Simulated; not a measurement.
Results of a calculation; reference values are marked as such.
Neutral mendelevium inside a hard spherical wall (all orbitals vanish at R), configuration held at [Rn] 5f13 7s2 and not refilled when levels cross. Code: a radial shooting solver on a logarithmic mesh with Libxc functionals. Model: scalar-relativistic Kohn-Sham, r2SCAN, spin-polarised, spherical densities, finite nucleus; open shells are filled with parallel spins first (spin-orbit coupling, left out, can overturn this in heavy ions); meta-GGA in the generalised Kohn-Sham scheme; Fermi nuclear charge, rms radius 5.89 fm (estimated from 0.836 A^(1/3) + 0.57 fm). Eigenvalues in eV for spin up, with the zero of energy where the potential of the charges vanishes at infinity; a dash marks a level that is unbound or too diffuse for the functional's potential to be trusted. A positive occupied level is held by the wall or, in an anion where self-interaction has pushed it up, behind a barrier. The pressure on the wall is -dE/dV.

R (bohr)  E (hartree)  kinetic (hartree)    e(6s)    e(6p)   e(5f)   e(7s)  e(7p, empty)  e(6d, empty)  pressure (GPa)
free      -35612.7090          43759.916  -63.497  -26.415  -5.985  -4.189        -0.546        -0.158               0
15        -35612.7090          43759.916  -63.496  -26.414  -5.984  -4.188        -0.535        -0.154        < 0.0001
12        -35612.7089          43759.918  -63.479  -26.397  -5.968  -4.176        -0.471        -0.127         0.00308
10        -35612.7076          43759.933  -63.392  -26.310  -5.882  -4.108        -0.245        -0.017          0.0361
6         -35612.6256          43760.416  -61.621  -24.596  -4.139  -2.104         4.137         2.088            5.41
5         -35612.4760          43761.115  -60.026  -23.110  -2.548   0.605         9.265         4.199            23.2
4         -35611.9695          43763.391  -56.618  -19.998   0.981   8.177        22.163         9.093             138
2         -35589.4927          43851.844   -2.162   45.216  60.192  185.73        248.93        104.52           31700

Timing: 8 timed runs behind this took 0.3 to 0.4 s of wall time each (median 0.34 s), on one thread (processor not recorded).
